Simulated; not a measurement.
The numbers below are computed, except where a source is named.
Species: Es0.2+. Configuration: [Hg] 5f11 6p(1/2: 2, 3/2: 3.8) 7s2 (fractional occupations, a model configuration). Level of theory: Dirac Kohn-Sham, PBE, spin-unpolarised, spherical densities, point nucleus; open shells fill j = l - 1/2 first (a radial shooting solver on a logarithmic mesh with Libxc functionals).

Normalised radial functions P(r) = r R(r) (large component), r in bohr:

| r | 5d5/2 | 5f7/2 | 7s1/2 |
|---|---|---|---|
| 0.002146 | 0.0002 | 0.0000 | 0.0368 |
| 0.002955 | 0.0005 | 0.0000 | 0.0408 |
| 0.00407 | 0.0012 | 0.0000 | 0.0428 |
| 0.005604 | 0.0028 | 0.0000 | 0.0410 |
| 0.007718 | 0.0067 | 0.0001 | 0.0331 |
| 0.01063 | 0.0155 | 0.0002 | 0.0170 |
| 0.01464 | 0.0345 | 0.0007 | -0.0079 |
| 0.02016 | 0.0734 | 0.0022 | -0.0375 |
| 0.02776 | 0.1460 | 0.0066 | -0.0601 |
| 0.03823 | 0.2643 | 0.0185 | -0.0567 |
| 0.05264 | 0.4173 | 0.0477 | -0.0129 |
| 0.0725 | 0.5347 | 0.1113 | 0.0559 |
| 0.1006 | 0.4617 | 0.2301 | 0.0869 |
| 0.1386 | 0.0658 | 0.3886 | 0.0158 |
| 0.1909 | -0.5148 | 0.5094 | -0.1011 |
| 0.2628 | -0.7507 | 0.4423 | -0.0901 |
| 0.362 | -0.1886 | 0.0804 | 0.0855 |
| 0.4985 | 0.8187 | -0.4707 | 0.1652 |
| 0.6865 | 1.3360 | -0.9006 | -0.0358 |
| 0.9453 | 1.0276 | -0.9774 | -0.2580 |
| 1.302 | 0.4566 | -0.7716 | -0.1658 |
| 1.793 | 0.1174 | -0.4874 | 0.1888 |
| 2.469 | 0.0159 | -0.2580 | 0.5047 |
| 3.4 | 0.0010 | -0.1173 | 0.5817 |
| 4.682 | 0.0000 | -0.0446 | 0.4287 |
| 6.448 | 0.0000 | -0.0129 | 0.2040 |
| 8.88 | 0.0000 | -0.0025 | 0.0585 |
| 12.23 | 0.0000 | -0.0003 | 0.0086 |

5d5/2: eigenvalue -127.21 eV, 2 radial nodes at r = 0.144, 0.385 bohr, <r> = 0.771 bohr, 90 % of the charge inside 1.12 bohr. 5f7/2: eigenvalue -5.438 eV, 1 radial node at r = 0.381 bohr, <r> = 1.19 bohr, 90 % of the charge inside 1.94 bohr. 7s1/2: eigenvalue -5.278 eV, 6 radial nodes at r = 0.0134, 0.0561, 0.145, 0.315, 0.659, 1.53 bohr, <r> = 3.76 bohr, 90 % of the charge inside 5.54 bohr.

The run behind this took 0.25 s on one thread (processor not recorded).
